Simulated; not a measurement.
Th15+, configuration [Xe] 4f14 5d7. Calculated with a radial shooting solver on a logarithmic mesh with Libxc functionals: scalar-relativistic Kohn-Sham, PBEsol, spin-unpolarised, spherical densities, point nucleus.

Unscreened Slater integrals over Kohn-Sham orbitals (cm^-1).

\begin{tabular}{lr}
integral & value \\ \hline
F0(5d,5d) & 228470 \\
F2(5d,5d) & 122330 \\
F4(5d,5d) & 84088 \\
F0(5d,5p) & 241870 \\
F2(5d,5p) & 128000 \\
G1(5d,5p) & 160020 \\
G3(5d,5p) & 101630 \\
F0(5d,5s) & 251480 \\
G2(5d,5s) & 113980 \\
F0(5d,4f) & 286780 \\
F2(5d,4f) & 81096 \\
F4(5d,4f) & 40141 \\
G1(5d,4f) & 23691 \\
G3(5d,4f) & 24869 \\
G5(5d,4f) & 20785 \\
F0(5p,5p) & 258920 \\
F2(5p,5p) & 140330 \\
F0(5p,5s) & 271650 \\
G1(5p,5s) & 181300 \\
F0(5p,4f) & 317620 \\
F2(5p,4f) & 101040 \\
G2(5p,4f) & 32070 \\
G4(5p,4f) & 29321 \\
F0(5s,5s) & 287430 \\
F0(5s,4f) & 345850 \\
G3(5s,4f) & 41073 \\
F0(4f,4f) & 542070 \\
F2(4f,4f) & 278820 \\
F4(4f,4f) & 179840 \\
F6(4f,4f) & 130890 \\
\end{tabular}

Derived for the open shells (J is the average intra-shell exchange parameter used in DFT+U). 5d: Racah B = F2/49 - 5 F4/441 = 1543 cm^-1, C = 35 F4/441 = 6674 cm^-1, C/B = 4.32, F4/F2 = 0.687, J = (F2 + F4)/14 = 14740 cm^-1.

Timing: the run behind this took 0.21 s of wall time on one thread (processor not recorded).
